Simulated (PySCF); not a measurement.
technetium atom (Tc), sextet (core potentials on Tc).

PySCF was given this input:
```python
from pyscf import gto, scf, dft

mol = gto.Mole()
mol.atom = '''
    Tc    0.000000    0.000000    0.000000
'''
mol.basis = 'def2-tzvp'
mol.ecp = {'Tc': 'def2-tzvp'}
mol.charge = 0
mol.spin = 5
mol.verbose = 4
mol.build()

mf = dft.UKS(mol)
mf.xc = 'pbe'
mf.kernel()
```

### Question
What does this run give for the <S^2> and the number of basis functions?

### Answer

- <S^2>: 8.757
- number of basis functions: 40

These values belong to the state on which the SCF converged, which isn't shown to be the lowest.
